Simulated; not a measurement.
Results of a calculation; reference values are marked as such.
Question: At12+, configuration [Xe] 4f14 5d5. Level of theory: scalar-relativistic Kohn-Sham, LDA (Slater exchange, Perdew-Wang correlation), spin-polarised, spherical densities, finite nucleus; open shells are filled with parallel spins first (spin-orbit coupling, left out, can overturn this in heavy ions); Fermi nuclear charge, rms radius 5.5391 fm (a radial shooting solver on a logarithmic mesh with Libxc functionals). Some entries of the table are withheld. Estimate them.

orbital,occ.,eigenvalue (hartree),<1/r> (bohr^-1)
1s up,1,-3527.857,107.1
1s down,1,-3527.856,107.1
2s up,1,-646.1298,25.19
2s down,1,-646.0988,25.19
2p up,3,-551.1905,21.85
2p down,3,-551.1639,21.85
3s up,1,-163.4898,9.331
3s down,1,-163.4728,9.331
3p up,3,-136.5409,8.371
3p down,3,-136.5229,8.371
3d up,5,-110.2157,7.835
3d down,5,-110.1910,7.835
4s up,1,-44.32775,4.044
4s down,1,-44.29590,4.044
4p up,3,-35.48387,3.617
4p down,3,-35.45160,3.617
4d up,5,-25.61939,3.262
4d down,5,-25.58161,3.264
4f up,7,-14.81519,2.898
4f down,7,-14.77147,2.903
5s up,1,-14.26661,1.787
5s down,1,-14.10399,1.798
5p up,3,-11.58135,(1)
5p down,3,-11.39742,(2)
5d up,5,(3),1.325
5d down,0,(4),1.327

Answer: 
(1) 5p up <1/r> (bohr^-1): 1.571
(2) 5p down <1/r> (bohr^-1): 1.579
(3) 5d up eigenvalue (hartree): -8.46279
(4) 5d down eigenvalue (hartree): -8.26803

Time and hardware: the run behind this took 0.25 s of wall time on one thread (processor not recorded).
